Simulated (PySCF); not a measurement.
Compound: Ag(edt)(NH3)2, C2H8AgN2S2 (doublet state).
Structure used (PBE0-D3(BJ)/def2-SVP), in Å, numbered top down from 1:
```xyz
15
C2H8AgN2S2 angstrom
Ag    -0.375   -0.286   -0.083
S      0.775    0.819    1.916
C      1.837    1.793    1.040
C      1.975    1.924   -0.344
S      1.126    1.147   -1.576
H      2.516    2.414    1.638
H      2.745    2.634   -0.673
N     -2.690    0.160   -0.295
H     -2.763    0.981   -0.893
H     -3.073    0.424    0.612
H     -3.305   -0.550   -0.687
N      0.195   -2.604   -0.162
H      0.995   -2.680    0.464
H      0.523   -2.871   -1.089
H     -0.481   -3.305    0.133
```

Theory: PBE0-D3(BJ)/def2-SVP geometry optimisation, gas phase, def2 core potentials past Kr (PySCF).

Take the most abundant isotopes and a rigid rotor. The values belong to one conformer.

Question: Give the principal moments of inertia and the rotational constants in GHz.

Answer: Ia = 361.28, Ib = 592.27, Ic = 663.27 u·Å²; 505379 MHz·u·Å²/I gives 1399, 853.3 and 761.9 MHz, that is A = 1.3989, B = 0.8533, C = 0.7619 GHz.

Question: What kind of rotor is it?

Answer: An asymmetric top: κ = (2 × 853.3 − 1399 − 761.9)/(1399 − 761.9) = -0.71.

Question: Is it planar, by Δ = Ic − Ia − Ib?

Answer: Not planar: Δ = Ic − Ia − Ib = -290.27 u·Å². For a rigid frame Δ = −2 Σ m c², so Σ m c² = 145.14 u·Å² lies off the ab plane: 33.49 from hydrogen and 111.65 from heavier atoms. The atom farthest from that plane is 2.64 Å away.

Question: Give the other two planar moments, Paa and Pbb, and the rms extents of the mass along the axes.

Answer: Paa = Σ m a² = (Ib + Ic − Ia)/2 = 447.13 and Pbb = Σ m b² = (Ia + Ic − Ib)/2 = 216.14 u·Å². With the mass M = 230.92 u, the rms extents √(P/M) along a, b and c are 1.39, 0.97, 0.79 Å.

Question: Where do the levels up to J = 2 lie, in K?

Answer: Above 0(0,0), as E/k:
J = 1: 1(0,1) 0.078, 1(1,1) 0.104, 1(1,0) 0.108
J = 2: 2(0,2) 0.232, 2(1,2) 0.254, 2(1,1) 0.268, 2(2,1) 0.346, 2(2,0) 0.347
Those of J = 1 are B + C, A + C and A + B.

Question: Predict some low-J microwave lines.

Answer: The dipole components are |μa| = 6.71 D, |μb| = 0.05 D, |μc| = 0.24 D. Intensities carry the squares of the components, which stand as 1.00 : 0.00 : 0.00 (a : b : c). Some lines, for components of 0.1 D or more:

| type | branch | J(Ka,Kc) | MHz | lower level (cm⁻¹) |
| --- | --- | --- | --- | --- |
| a | Q | 5(2,3) ← 5(2,4) | 328 | 0.886 |
| a | Q | 3(1,2) ← 3(1,3) | 547 | 0.334 |
| a | Q | 4(1,3) ← 4(1,4) | 908 | 0.542 |
| c | Q | 5(2,4) ← 5(1,4) | 1142 | 0.848 |
| a | Q | 5(1,4) ← 5(1,5) | 1349 | 0.803 |
| c | Q | 2(2,1) ← 2(1,1) | 1637 | 0.186 |
| c | R | 2(1,1) ← 1(0,1) | 3959 | 0.054 |
| a | R | 3(2,2) ← 2(2,1) | 4846 | 0.241 |
| c | R | 2(2,0) ← 1(1,0) | 4969 | 0.075 |
| c | R | 2(2,1) ← 1(1,1) | 5050 | 0.072 |
| c | Q | 5(5,1) ← 5(4,1) | 5299 | 1.125 |
| a | R | 4(3,2) ← 3(3,1) | 6480 | 0.501 |
| c | R | 3(2,1) ← 2(1,1) | 6534 | 0.186 |
| c | R | 3(2,2) ← 2(1,2) | 6756 | 0.177 |
| a | R | 5(2,4) ← 4(2,3) | 8053 | 0.617 |
| a | R | 5(1,4) ← 4(1,3) | 8250 | 0.573 |

For this open shell read J as N, the rotation without spin; fine and hyperfine splittings come on top. No PBE0-D3(BJ)/def2-SVP frequencies stand behind this structure, so it isn't proved a minimum. ⟨S²⟩ = 0.757 (exact for a doublet: 0.75). No vibrational averaging or centrifugal distortion is included, and the geometry carries the error of its method. A rigid rotor knows nothing of internal rotation, which can split or shift real lines. Quadrupole hyperfine structure (14N) is left out.

Neither the SCF state along the optimisation nor the shape of the open-shell metal species was proved the lowest: other solutions of the same spin, or a structure of lower symmetry, can lie below.

Time and hardware: the PBE0-D3(BJ)/def2-SVP geometry optimisation behind this (15 atoms in its input) took 7.1 min of wall time on one thread (processor not recorded).
